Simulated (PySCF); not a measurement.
Compound: B(CNMe)Me3, C5H12BN.
Geometry (PBE0-D3(BJ)/def2-SVP, Å), atoms numbered from 1 in this order:
```xyz
19
C5H12BN angstrom
B     -0.0056    0.0042   -0.7998
C      0.0040   -0.0063    0.7841
N      0.0080   -0.0117    1.9469
C      0.0110   -0.0187    3.3525
H      0.5275    0.8751    3.7307
H      0.5281   -0.9160    3.7218
H     -1.0219   -0.0208    3.7293
C      1.5624    0.0123   -1.2692
H      1.5785    0.0218   -2.3725
H      2.1236   -0.8817   -0.9484
H      2.1221    0.9012   -0.9325
C     -0.8000    1.3664   -1.2390
H     -0.8195    1.4001   -2.3419
H     -0.3101    2.2945   -0.8990
H     -1.8496    1.3959   -0.9001
C     -0.7883   -1.3579   -1.2599
H     -1.8355   -1.4067   -0.9161
H     -0.2848   -2.2857   -0.9391
H     -0.8126   -1.3726   -2.3631
```

A calculation gives these core lines: B 1s: 193.53 eV; C 1s: 288.83 (area 3), 292.57 (area 1), 293.69 (area 1) eV; N 1s: 406.54 eV.

Method: delta-SCF UKS SCAN, pcX-2 on the ionised atom, pcseg-1 elsewhere, spin-free X2C in PySCF. Geometry: PBE0-D3(BJ)/def2-SVP; no solvent, vibrations or thermal averaging.

Task: Order the carbon atoms by C 1s binding energy.

Result: 288.83 eV: C8/C12/C16 (carbon bonded to B and 3 H); 292.57 eV: C2 (carbon bonded to B and N); 293.69 eV: C4 (carbon bonded to N and 3 H). Lowest listed C 1s: C8/C12/C16, bonded to 3 H and B. Highest, 4.86 eV above it: C4, bonded to N and 3 H. The widest gap between neighbouring values is 3.74 eV, between 288.83 and 292.57 eV.

Bonded neighbours of each site: B1: 4 C; C2: N and B; N3: 2 C; C4: N and 3 H; C8/C12/C16: 3 H and B.

Task: What is the longest wavelength that can ionise C 1s of C2 vertically?

Result: λ = hc/E = 12398.42 eV Å / 292.57 eV = 42.378 Å.

Atoms equivalent by their bonding share one computed value, that of the first of them.

Time: 76 s; peak memory 0.78 GiB. Hardware: one thread, Arm Neoverse V1 (aarch64), no GPU, shared host with 32 logical CPUs at a one-minute load of 13.
